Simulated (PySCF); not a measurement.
¹⁹F chemical shifts

PySCF 2.14 calculation with PBE0/pcSseg-1 with gauge-including orbitals and GFN2-xTB geometry; a single conformation, isolated molecule, relativity neglected, one averaged value for each set of equivalent atoms.

Shieldings were converted by a linear fit to measured shifts: ¹⁹F: δ = 146.13 − 0.903σ +14.6 on sp3 carbon (rms 6.0 ppm, 223 shifts, 7.0 ppm with the 5 outliers that the fit left out vs CFCl3, solution or neat liquid). Occasional misses reach two or three times the rms, and more in compound classes unlike the fitted ones.

Task: Give the ¹⁹F shifts of `CN(C)[SiH2][C@@H](F)CC[SiH3]`.

Result: 
```
                    compound                environment  δ (ppm)
CN(C)[SiH2][C@@H](F)CC[SiH3]  fluorine on an sp3 carbon   -222.1
```

Task: Order these by ¹⁹F shift, lowest first.
A. CN(C)[SiH2][C@@H](F)CC[SiH3]
B. CNC(C)(C)[SiH2][SiH2]CF
C. CC(=O)[C@@H]1[C@H](O[SiH3])O[C@H]1F

Result: B (-258.4 ppm, fluorine on an sp3 carbon), A (-222.2 ppm, fluorine on an sp3 carbon), C (-121.4 ppm, fluorine on an sp3 carbon).

Run times: 4 timed runs behind this (PBE0/pcSseg-1 NMR shielding; inputs of 19 to 25 atoms) took 66 s to 1.8 min of wall time each, on one thread of various Arm Neoverse and Intel Xeon processors. The hosts were shared with other jobs.
